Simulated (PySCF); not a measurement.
[Ho(NCS)2]+: one run

[Ho(NCS)2]+ (singlet in the valence; each metal's 4f electrons, 10 of them, lie in its core potential, out of spins and levels). PySCF 2.14.0, RKS PBE0, Ho lcecp-1-SVP with ECP56, N def2-SVP, C def2-SVP, S def2-SVP; non-relativistic Hamiltonian with scalar-relativistic core potentials where named; density fitting; no spin-orbit coupling. The geometry is an unrelaxed template.

```python
mol = gto.M(atom='''
Ho     0.00000     0.00000     0.00000
N      2.11790     0.00000     0.94780
C      3.20410     0.00000     1.43390
S      4.67370     0.00000     2.09160
N     -2.11790     0.00000     0.94780
C     -3.20410     0.00000     1.43390
S     -4.67370     0.00000     2.09160''',
    basis={'Ho': 'lcecp-1-SVP', 'N': 'def2-SVP', 'C': 'def2-SVP', 'S': 'def2-SVP'},
    ecp={'Ho': 'lcecp-1-SVP'},
    charge=1, spin=0)
mf = dft.RKS(mol, xc='PBE0')
mf.grids.atom_grid = (50, 194)  # f atoms: unpruned, at least (60, 302)
mf = mf.density_fit()  # fitting sets: Ho AutoAux, N def2-universal-JKFIT, C def2-universal-JKFIT, S def2-universal-JKFIT
mf.conv_tol = 1e-08; mf.max_cycle = 55
mf.kernel(dm0)  # dm0: free metal ions and neutral atoms
```

Run from Python with OMP_NUM_THREADS=2; the lines above give its settings. Where DIIS fails, smearing, a level shift and second-order steps follow.
It took 5.4 s on 2 threads of Arm Neoverse V2, with other jobs on the host, peak memory 0.63 GiB.

(1) Where do the frontier levels lie, over both spins?

(2) What are the Mulliken charges and spins?

An lcecp potential fixes the number of 4f electrons, so in runs with it no electron can move into or out of that shell.

Answers

(1) HOMO -10.70 eV, LUMO -8.27 eV. The 4f levels lie in the core potential and are missing.

(2) 
```csv
atom,charge (e),spin (e)
Ho1,1.617,0.000
N2,-0.368,0.000
C3,0.040,0.000
S4,0.020,0.000
N5,-0.368,0.000
C6,0.040,0.000
S7,0.020,0.000
```
The spin of the 4f electrons in the core isn't counted.
